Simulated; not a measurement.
# Nudged elastic band run: BF$_{3}$H$_{2}$

Input file:

```yaml
crystal:
  periodic: [false, false, false]
  atoms:
    - { symbol: B, position_ang: [-0.009512, 0.435378, 0.016652] }
    - { symbol: F, position_ang: [-0.016007, 0.811025, 1.273048] }
    - { symbol: F, position_ang: [1.127842, 0.288369, -0.617865] }
    - { symbol: F, position_ang: [-1.141018, 0.227367, -0.611208] }
    - { symbol: H, position_ang: [0.08549, -2.313222, 0.696247] }
    - { symbol: H, position_ang: [0.064604, -1.974816, 1.377326] }
basis:
  gaussian: { orbitals: def2-SVP }
hamiltonian:
  xc: pbe0
neb:
  order_check: false
  images: 7
  f_tol: 0.05
  max_iterations: 60
  final_atoms:
    - { symbol: B, position_ang: [-0.12978015, -0.59258795, -0.36597553] }
    - { symbol: F, position_ang: [-0.15852225, -0.32731215, 1.91148115] }
    - { symbol: F, position_ang: [1.12365309, -0.15134438, -0.29239913] }
    - { symbol: F, position_ang: [-1.06083237, 0.29371035, -0.63743682] }
    - { symbol: H, position_ang: [-0.36247074, -1.76954968, -0.35969449] }
    - { symbol: H, position_ang: [0.69935142, 0.02118481, 1.87822481] }
  initial_path:
    images:
      - { positions_ang: [[-0.009512, 0.435378, 0.016652], [-0.016007, 0.811025, 1.273048], [1.127842, 0.288369, -0.617865], [-1.141018, 0.227367, -0.611208], [0.08549, -2.313222, 0.696247], [0.064604, -1.974816, 1.377326]] }
      - { positions_ang: [[-0.00743465, 0.32804993, 0.01433193], [-0.01255942, 0.60251486, 1.37406555], [1.13145436, 0.22162627, -0.6263405], [-1.14173729, 0.1739552, -0.62172829], [0.08051041, -2.08848748, 0.63532174], [0.06116559, -1.76355779, 1.35854958]] }
      - { positions_ang: [[-0.00535731, 0.22072187, 0.01201186], [-0.00911184, 0.39400473, 1.47508309], [1.13506673, 0.15488354, -0.634816], [-1.14245657, 0.1205434, -0.63224858], [0.07553083, -1.86375296, 0.57439648], [0.05772717, -1.55229957, 1.33977315]] }
      - { positions_ang: [[-0.00327996, 0.1133938, 0.00969179], [-0.00566427, 0.18549459, 1.57610064], [1.13867909, 0.08814081, -0.6432915], [-1.14317586, 0.0671316, -0.64276888], [0.07055124, -1.63901845, 0.51347122], [0.05428876, -1.34104136, 1.32099673]] }
      - { positions_ang: [[-0.00120262, 0.00606574, 0.00737172], [-0.00221669, -0.02301554, 1.67711818], [1.14229145, 0.02139808, -0.65176699], [-1.14389515, 0.0137198, -0.65328917], [0.06557166, -1.41428393, 0.45254596], [0.05085035, -1.12978315, 1.3022203]] }
      - { positions_ang: [[-0.033347, -0.14359768, -0.08596509], [-0.04129308, -0.09908969, 1.73570892], [1.13763186, -0.02178754, -0.56192503], [-1.12312945, 0.08371744, -0.64932608], [-0.04143894, -1.50310037, 0.24948585], [0.21297561, -0.84204116, 1.44622143]] }
      - { positions_ang: [[-0.06549138, -0.29326111, -0.17930191], [-0.08036947, -0.17516384, 1.79429967], [1.13297227, -0.06497315, -0.47208306], [-1.10236376, 0.15371508, -0.64536299], [-0.14844954, -1.5919168, 0.04642574], [0.37510088, -0.55429917, 1.59022256]] }
      - { positions_ang: [[-0.09763576, -0.44292453, -0.27263872], [-0.11944586, -0.251238, 1.85289041], [1.12831268, -0.10815877, -0.38224109], [-1.08159806, 0.22371272, -0.64139991], [-0.25546014, -1.68073324, -0.15663438], [0.53722615, -0.26655718, 1.73422369]] }
      - { positions_ang: [[-0.12978015, -0.59258795, -0.36597553], [-0.15852225, -0.32731215, 1.91148115], [1.12365309, -0.15134438, -0.29239913], [-1.06083237, 0.29371035, -0.63743682], [-0.36247074, -1.76954968, -0.35969449], [0.69935142, 0.02118481, 1.87822481]] }
```

Command:

```bash
$ dft run input.yaml --threads 1 --pin off --max-ram 2048MiB --backend cpu --events-out ev --progress --plain --runs-dir out
```

Output, in part (warnings, iteration lines, the closing report on the highest movable image, with atoms numbered from 0):

```
NEB end point (image 0): max|allowed force component| = 6.934e-3 eV/Å (the criterion of neb.relax_end_points is 1.000e-2)
NEB end point (image 8): max|allowed force component| = 1.320e-2 eV/Å (the criterion of neb.relax_end_points is 1.000e-2)
NEB iter   1: max|band force component| = 4.853e1 eV/Å  barrier→ = 8.7405 eV  barrier← = 7.5832 eV  Δτ_max = 0.2000 Å  (210 SCF iters)
NEB iter   2: max|band force component| = 3.911e0 eV/Å  barrier→ = 1.9298 eV  barrier← = 0.7725 eV  Δτ_max = 0.1974 Å  (228 SCF iters)
NEB iter   3: max|band force component| = 2.284e0 eV/Å  barrier→ = 2.0128 eV  barrier← = 0.8555 eV  Δτ_max = 0.2000 Å  (205 SCF iters)
NEB iter   4: max|band force component| = 3.859e0 eV/Å  barrier→ = 2.0600 eV  barrier← = 0.9026 eV  Δτ_max = 0.0993 Å  (199 SCF iters)
NEB iter   5: max|band force component| = 7.917e-1 eV/Å  barrier→ = 1.7000 eV  barrier← = 0.5426 eV  Δτ_max = 0.1308 Å  (194 SCF iters)
NEB iter   6: max|band force component| = 9.092e-1 eV/Å  barrier→ = 1.6663 eV  barrier← = 0.5090 eV  Δτ_max = 0.0651 Å  (193 SCF iters)
NEB iter   7: max|band force component| = 5.669e-1 eV/Å  barrier→ = 1.6269 eV  barrier← = 0.4695 eV  Δτ_max = 0.0660 Å  (190 SCF iters)
NEB iter   8: max|band force component| = 1.379e0 eV/Å  barrier→ = 1.6390 eV  barrier← = 0.4816 eV  CI = image 3  Δτ_max = 0.0679 Å  (200 SCF iters)
NEB iter   9: max|band force component| = 1.241e0 eV/Å  barrier→ = 1.8162 eV  barrier← = 0.6589 eV  CI = image 3  Δτ_max = 0.1109 Å  (197 SCF iters)
NEB iter  10: max|band force component| = 1.101e0 eV/Å  barrier→ = 1.9415 eV  barrier← = 0.7841 eV  CI = image 3  Δτ_max = 0.0738 Å  (200 SCF iters)
NEB iter  11: max|band force component| = 8.590e-1 eV/Å  barrier→ = 1.9038 eV  barrier← = 0.7465 eV  CI = image 3  Δτ_max = 0.0889 Å  (195 SCF iters)
NEB iter  12: max|band force component| = 1.487e-1 eV/Å  barrier→ = 1.9043 eV  barrier← = 0.7470 eV  CI = image 3  Δτ_max = 0.0164 Å  (199 SCF iters)
NEB iter  13: max|band force component| = 1.450e-1 eV/Å  barrier→ = 1.9044 eV  barrier← = 0.7470 eV  CI = image 3  Δτ_max = 0.0063 Å  (184 SCF iters)
NEB iter  14: max|band force component| = 2.816e-2 eV/Å  barrier→ = 1.9043 eV  barrier← = 0.7469 eV  CI = image 3  Δτ_max = 0.0000 Å  (321 SCF iters)
Total energy: -8846.12267087 eV, -325.0890120373 hartree
Atom 0 at     0.014216    -0.274396     0.002959 Å, force    -0.020419     0.013892    -0.024732 eV/Å
Atom 1 at     0.018762     0.122580     1.557295 Å, force    -0.007895     0.001522    -0.014521 eV/Å
Atom 2 at     1.149434     0.109636    -0.558380 Å, force     0.023526    -0.016897     0.019941 eV/Å
Atom 3 at    -1.143987     0.062702    -0.542333 Å, force    -0.011581    -0.003007     0.025817 eV/Å
Atom 4 at     0.038566    -1.562136     0.377703 Å, force     0.010331     0.001913    -0.004026 eV/Å
Atom 5 at     0.034407    -0.984285     1.296956 Å, force     0.006038     0.002576    -0.002480 eV/Å
Dipole moment:     0.008648    -0.362258     0.243275 e Å
```

The forces met the threshold. Neighbouring images differ by up to 1.4 eV, so the band resolves the path poorly. A vibrational analysis at the climbing image gives one clearly imaginary mode, 1169i cm⁻¹: a first-order saddle point. The orbitals stay closed-shell, which can raise the energy where a bond breaks towards radicals; this wasn't checked here.

Final band (atoms are numbered from 1 in the order of the input):

```
image  path coordinate (Å)  energy (eV)  B1–F2 (Å)  H5–H6 (Å)  B1–H5 (Å)
    0                 0.00         0.00       1.31       0.76       2.83
    1                 0.60         0.04       1.31       0.76       2.29
    2                 1.20         0.51       1.35       0.78       1.75
    3                 1.80         1.90       1.60       1.09       1.34
    4                 2.32         1.38       1.99       1.61       1.22
    5                 2.84         1.24       2.22       2.24       1.21
    6                 3.36         1.22       2.28       2.68       1.20
    7                 3.88         1.19       2.29       2.93       1.20
    8                 4.40         1.16       2.29       3.06       1.20
```

The run took 2.3 min on 1 thread of Arm Neoverse V2, with other jobs on the host, peak memory 0.12 GiB.
